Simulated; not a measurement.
Input file:

```yaml
crystal:
  periodic: [false, false, false]
  atoms:
    - { symbol: Si, position_ang: [0.364089, 0.0, -0.283119] }
    - { symbol: H, position_ang: [0.326618, 0.0, 1.203907] }
    - { symbol: Cl, position_ang: [2.334262, 0.0, -0.899333] }
    - { symbol: Cl, position_ang: [-0.561284, 1.683634, -1.024464] }
    - { symbol: Cl, position_ang: [-0.561284, -1.683635, -1.024463] }
    - { symbol: Cl, position_ang: [-2.825005, 1.0e-06, 1.572858] }
    - { symbol: H, position_ang: [-2.335296, -1.0e-06, 2.774514] }
basis:
  gaussian: { orbitals: def2-SVP }
hamiltonian:
  xc: pbe
  dispersion: d4
neb:
  order_check: false
  images: 8
  f_tol: 0.05
  max_iterations: 60
  climbing: false
  final_atoms:
    - { symbol: Si, position_ang: [-0.44003747, -1.943e-05, -0.89378645] }
    - { symbol: H, position_ang: [-0.491884, 3.291e-05, 3.00714307] }
    - { symbol: Cl, position_ang: [1.19404492, -3.398e-05, 0.34891255] }
    - { symbol: Cl, position_ang: [-0.40057219, 1.67514339, -2.07593483] }
    - { symbol: Cl, position_ang: [-0.40053916, -1.67512461, -2.07601475] }
    - { symbol: Cl, position_ang: [-2.15239494, -6.35e-05, 0.23696526] }
    - { symbol: H, position_ang: [-0.56651717, 6.423e-05, 3.77261516] }
  initial_path:
    images:
      - { positions_ang: [[0.364089, 0.0, -0.283119], [0.326618, 0.0, 1.203907], [2.334262, 0.0, -0.899333], [-0.561284, 1.683634, -1.024464], [-0.561284, -1.683635, -1.024463], [-2.825005, 1.0e-06, 1.572858], [-2.335296, -1.0e-06, 2.774514]] }
      - { positions_ang: [[0.28561851, -4.0e-08, -0.21665375], [0.24283351, 0.0, 1.34191287], [2.26941965, -6.0e-08, -0.83832524], [-0.65157556, 1.6957375, -0.95834753], [-0.65157557, -1.69573839, -0.95834667], [-2.71271199, 7.6e-07, 1.37967369], [-2.03990855, -7.7e-07, 2.56998663]] }
      - { positions_ang: [[0.20714802, -8.0e-08, -0.1501885], [0.15904902, 0.0, 1.47991875], [2.20457731, -1.2e-07, -0.77731747], [-0.74186712, 1.707841, -0.89223106], [-0.74186714, -1.70784177, -0.89223035], [-2.60041899, 5.2e-07, 1.18648938], [-1.7445211, -5.5e-07, 2.36545926]] }
      - { positions_ang: [[0.12867753, -1.2e-07, -0.08372325], [0.07526452, 0.0, 1.61792462], [2.13973496, -1.8e-07, -0.71630971], [-0.83215868, 1.71994451, -0.82611459], [-0.83215872, -1.71994516, -0.82611402], [-2.48812598, 2.8e-07, 0.99330507], [-1.44913365, -3.2e-07, 2.16093188]] }
      - { positions_ang: [[0.05020704, -1.6e-07, -0.01725801], [-0.00851997, 0.0, 1.7559305], [2.07489262, -2.5e-07, -0.65530195], [-0.92245024, 1.73204801, -0.75999812], [-0.92245029, -1.73204855, -0.7599977], [-2.37583297, 4.0e-08, 0.80012076], [-1.15374619, -9.0e-08, 1.95640451]] }
      - { positions_ang: [[-0.03914034, -2.32e-06, -0.08510994], [-0.09946463, 3.66e-06, 1.95629006], [1.94820183, -4.02e-06, -0.516608], [-0.90459338, 1.73110461, -0.87682821], [-0.90458975, -1.73110295, -0.87683678], [-2.30109852, -7.13e-06, 0.65168823], [-0.95721521, 7.15e-06, 2.06730464]] }
      - { positions_ang: [[-0.13936462, -6.6e-06, -0.28727907], [-0.19756948, 1.097e-05, 2.21900331], [1.7596626, -1.151e-05, -0.30022786], [-0.77858808, 1.7171143, -1.17660487], [-0.7785771, -1.71710837, -1.17663127], [-2.26392263, -2.122e-05, 0.54800749], [-0.8595407, 2.142e-05, 2.49363227]] }
      - { positions_ang: [[-0.2395889, -1.088e-05, -0.4894482], [-0.29567432, 1.828e-05, 2.48171657], [1.57112338, -1.9e-05, -0.08384773], [-0.65258278, 1.703124, -1.47638152], [-0.65256445, -1.70311378, -1.47642577], [-2.22674673, -3.531e-05, 0.44432675], [-0.76186619, 3.569e-05, 2.9199599]] }
      - { positions_ang: [[-0.33981319, -1.515e-05, -0.69161732], [-0.39377916, 2.56e-05, 2.74442982], [1.38258415, -2.649e-05, 0.13253241], [-0.52657749, 1.68913369, -1.77615818], [-0.5265518, -1.6891192, -1.77622026], [-2.18957084, -4.941e-05, 0.340646], [-0.66419168, 4.996e-05, 3.34628753]] }
      - { positions_ang: [[-0.44003747, -1.943e-05, -0.89378645], [-0.491884, 3.291e-05, 3.00714307], [1.19404492, -3.398e-05, 0.34891255], [-0.40057219, 1.67514339, -2.07593483], [-0.40053916, -1.67512461, -2.07601475], [-2.15239494, -6.35e-05, 0.23696526], [-0.56651717, 6.423e-05, 3.77261516]] }
```

Launched with:

```bash
$ dft run input.yaml --threads 2 --pin off --max-ram 3072MiB --backend cpu --events-out ev --progress --plain --runs-dir out
```

Hardware: 2 threads of Intel(R) Xeon(R) Platinum 8488C (Sapphire Rapids), on a shared host.

Task: Roughly how long does this run take, and how much memory?

Result: 2.4 min, with a peak of 0.17 GiB, for 13 band iterations.
